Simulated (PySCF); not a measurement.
F₃S, charge -1, singlet, geometry from GFN2-xTB (a state made from the parent by changing its charge). Base run: MP2/def2-TZVP in PySCF.

Here is a job for PySCF.
```python
from pyscf import gto, scf, mp

mol = gto.Mole()
mol.atom = '''
    F     1.71325357   -0.67410845    0.10089376
    S     0.19449596    0.33154171    0.05171025
    F    -1.41601136    1.18079348   -0.02186657
    F    -0.64301281   -1.09609250   -0.17095651
'''
mol.basis = 'def2-tzvp'
mol.charge = -1
mol.verbose = 4
mol.build()

mf = scf.RHF(mol)
mf.kernel()

pt = mp.MP2(mf, frozen=8)
pt.kernel()
print('E(MP2) = %.10f' % pt.e_tot)
mf.analyze()
```

Variants of this job, named by their change:

```
change                 basis functions      E (Eh)  MP2 correlation (Eh)  SCF-reference HOMO (eV)  SCF-reference HOMO-LUMO gap (eV)
---------------------  ---------------  ----------  --------------------  -----------------------  --------------------------------
base                               130  -696.91943              -0.96215                    -4.48                             13.20
basis = STO-3G                      24  -687.00638              -0.07567                     3.25                             14.59
basis = pc-1                        60           …                     …                        …                                 …
basis = 6-31G**                     60           …                     …                        …                                 …
basis = cc-pVDZ                     60  -696.50906              -0.70909                    -4.22                             13.86
basis = 6-311G**                    80  -696.64090              -0.76757                    -4.55                             13.07
basis = 6-311++G**                  96           …                     …                        …                                 …
basis = def2-SVPD                   96  -696.23441              -0.77104                    -4.82                             10.88
basis = 6-311+G(2d,p)              116  -696.79397              -0.87687                    -4.74                             10.71
basis = pcseg-2                    124  -696.88768              -0.94293                    -4.60                             13.04
basis = pc-2                       124  -696.88825              -0.93666                    -4.60                             13.04
basis = cc-pVTZ                    124  -696.90329              -0.96626                    -4.38                             13.43
basis = def2-TZVPP                 135  -696.92210              -0.96452                    -4.49                             13.21
```

**Question.** Some entries are withheld; supply them.

**Answer.** 
- basis = pc-1, E (Eh): -696.41808
- basis = pc-1, MP2 correlation (Eh): -0.71358
- basis = pc-1, SCF-reference HOMO (eV): -4.57
- basis = pc-1, SCF-reference HOMO-LUMO gap (eV): 13.71
- basis = 6-31G**, E (Eh): -696.41924
- basis = 6-31G**, MP2 correlation (Eh): -0.66283
- basis = 6-31G**, SCF-reference HOMO (eV): -4.08
- basis = 6-31G**, SCF-reference HOMO-LUMO gap (eV): 13.73
- basis = 6-311++G**, E (Eh): -696.69094
- basis = 6-311++G**, MP2 correlation (Eh): -0.79070
- basis = 6-311++G**, SCF-reference HOMO (eV): -4.98
- basis = 6-311++G**, SCF-reference HOMO-LUMO gap (eV): 10.91

Totals compare only among sets that treat the same electrons; sets with core potentials leave the core out.
